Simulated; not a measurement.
Program: an electronic-structure code.

input.yaml

```yaml
crystal:
  periodic: [false, false, false]
  atoms:
    - { symbol: F, position_ang: [-0.661368, -2.33365, -0.890762] }
    - { symbol: C, position_ang: [-0.610462, -1.510333, 0.305354] }
    - { symbol: Si, position_ang: [-0.517109, 0.351532, -0.202145] }
    - { symbol: O, position_ang: [1.094978, 0.72775, -0.737695] }
    - { symbol: Si, position_ang: [2.484919, 1.7528, -0.557161] }
    - { symbol: H, position_ang: [0.268397, -1.815048, 0.900351] }
    - { symbol: H, position_ang: [-1.524413, -1.702263, 0.898094] }
    - { symbol: H, position_ang: [-1.470103, 0.600419, -1.345352] }
    - { symbol: H, position_ang: [1.886332, 2.670482, 0.62282] }
    - { symbol: H, position_ang: [-0.86817, 1.20731, 1.009496] }
basis:
  gaussian: { orbitals: "6-31G" }
hamiltonian:
  xc: pbe
neb:
  order_check: false
  images: 9
  f_tol: 0.05
  max_iterations: 6
  initial_path: idpp
  final_atoms:
    - { symbol: F, position_ang: [-0.661368, -2.33365, -0.890762] }
    - { symbol: C, position_ang: [-0.610462, -1.510333, 0.305354] }
    - { symbol: Si, position_ang: [-0.517109, 0.351532, -0.202145] }
    - { symbol: O, position_ang: [1.094978, 0.72775, -0.737695] }
    - { symbol: Si, position_ang: [2.484919, 1.7528, -0.557161] }
    - { symbol: H, position_ang: [0.268397, -1.815048, 0.900351] }
    - { symbol: H, position_ang: [-1.524413, -1.702263, 0.898094] }
    - { symbol: H, position_ang: [-1.470103, 0.600419, -1.345352] }
    - { symbol: H, position_ang: [1.886332, 2.670482, 0.62282] }
    - { symbol: H, position_ang: [-0.86817, 1.20731, 1.009496] }
```

Command:

```bash
$ dft run input.yaml --threads 1 --pin off --max-ram 2048MiB --backend cpu --events-out ev --progress --plain --runs-dir out
```

Q: Does this input run?

A: The input was rejected before any iteration.

```
Error: invalid value for `neb.final_atoms`: is identical to crystal.atoms — the two endpoints must differ for a path to exist
```

The PBE/6-31G path search behind this (10 atoms in its input) lasted 0.03 s of wall time on one thread of Intel Xeon Platinum 8488C (Sapphire Rapids). The host was shared, so the time is rough. The program was a development build.
